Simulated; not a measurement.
The numbers below are computed, except where a source is named.
Ionisation ladder of mendelevium, from Md44+ to Md65+. Each ion is in the ground configuration listed by NIST, and IE = E(next ion) - E(this ion). Level of theory: Dirac Kohn-Sham, PBE, spin-unpolarised, spherical densities, point nucleus; open shells are shared between the two j in proportion to 2j + 1 (a radial shooting solver on a logarithmic mesh with Libxc functionals).

| species | configuration | E (hartree) | IE, Delta-SCF (eV) | -e(HOMO) (eV) | HOMO | <r> HOMO (bohr) | IE, NIST (eV) | kind | error (eV) |
|---|---|---|---|---|---|---|---|---|---|
| Md44+ | [Kr] 4d10 4f11 | -34734.6347 | 2235.6 | 2186.0 | 4f7/2 | 0.281 | 2110 | theory | +125.6 |
| Md45+ | [Kr] 4d10 4f10 | -34652.4796 | 2315.5 | 2265.3 | 4f7/2 | 0.278 | 2200 | theory | +115.5 |
| Md46+ | [Kr] 4d10 4f9 | -34567.3852 | 2396.5 | 2345.6 | 4f7/2 | 0.276 | 2290 | theory | +106.5 |
| Md47+ | [Kr] 4d10 4f8 | -34479.3137 | 2478.6 | 2426.9 | 4f7/2 | 0.273 | 2390 | theory | +88.6 |
| Md48+ | [Kr] 4d10 4f7 | -34388.2272 | 2561.6 | 2509.2 | 4f7/2 | 0.271 | 2480 | theory | +81.6 |
| Md49+ | [Kr] 4d10 4f6 | -34294.0884 | 2645.7 | 2592.6 | 4f7/2 | 0.269 | 2580 | theory | +65.7 |
| Md50+ | [Kr] 4d10 4f5 | -34196.8602 | 2730.8 | 2676.9 | 4f7/2 | 0.267 | 2680 | theory | +50.8 |
| Md51+ | [Kr] 4d10 4f4 | -34096.5058 | 2816.8 | 2762.3 | 4f7/2 | 0.265 | 2760 | theory | +56.8 |
| Md52+ | [Kr] 4d10 4f3 | -33992.9887 | 2903.9 | 2848.6 | 4f7/2 | 0.263 | 2860 | theory | +43.9 |
| Md53+ | [Kr] 4d10 4f2 | -33886.2726 | 2991.9 | 2935.9 | 4f7/2 | 0.261 | 2950 | theory | +41.9 |
| Md54+ | [Kr] 4d10 4f1 | -33776.3217 | 3080.9 | 3024.2 | 4f7/2 | 0.259 | 3050 | theory | +30.9 |
| Md55+ | [Kr] 4d10 | -33663.1004 | 3552.8 | 3475.4 | 4d5/2 | 0.281 | 3513 | theory | +39.8 |
| Md56+ | [Kr] 4d9 | -33532.5364 | 3635.7 | 3557.6 | 4d5/2 | 0.280 | 3592 | theory | +43.7 |
| Md57+ | [Kr] 4d8 | -33398.9258 | 3719.2 | 3640.3 | 4d5/2 | 0.278 | 3675 | theory | +44.2 |
| Md58+ | [Kr] 4d7 | -33262.2475 | 3803.2 | 3723.6 | 4d5/2 | 0.277 | 3762 | theory | +41.2 |
| Md59+ | [Kr] 4d6 | -33122.4810 | 3887.8 | 3807.5 | 4d5/2 | 0.275 | 3845 | theory | +42.8 |
| Md60+ | [Kr] 4d5 | -32979.6057 | 3973.0 | 3891.9 | 4d5/2 | 0.274 | 3926 | theory | +47.0 |
| Md61+ | [Kr] 4d4 | -32833.6017 | 4058.6 | 3976.8 | 4d5/2 | 0.272 | 4109 | theory | -50.4 |
| Md62+ | [Kr] 4d3 | -32684.4495 | 4144.8 | 4062.3 | 4d5/2 | 0.271 | 4194 | theory | -49.2 |
| Md63+ | [Kr] 4d2 | -32532.1299 | 4231.5 | 4148.2 | 4d5/2 | 0.270 | 4286 | theory | -54.5 |
| Md64+ | [Kr] 4d1 | -32376.6247 | 4318.7 | 4234.7 | 4d5/2 | 0.268 | 4371 | theory | -52.3 |
| Md65+ | [Kr] | -32217.9162 | 4900.6 | 4683.9 | 4p3/2 | 0.274 | 4720 | theory | +180.6 |

Reference values: NIST Atomic Spectra Database (exp. = measured, semi-emp. = semi-empirical, theory = theoretical value adopted there). The ionisation energy per charge of the ion left behind rises most, in proportion, at Md55+ ([Kr] 4d10), from 56.017 to 63.443 eV. Spin polarisation and multiplet splitting are left out, so open shells lie too high by an amount that depends on their filling. Sharing an open shell by 2j + 1 raises it above the true ground level by a part of the spin-orbit splitting, which enters the differences from NIST.

Beside tabulated values, note that spin-unpolarised runs miss the spin-polarisation part of the exchange energy of open shells.

Run times: 23 timed runs behind this took 0.09 to 0.13 s of wall time each (median 0.12 s), on one thread (processor not recorded).
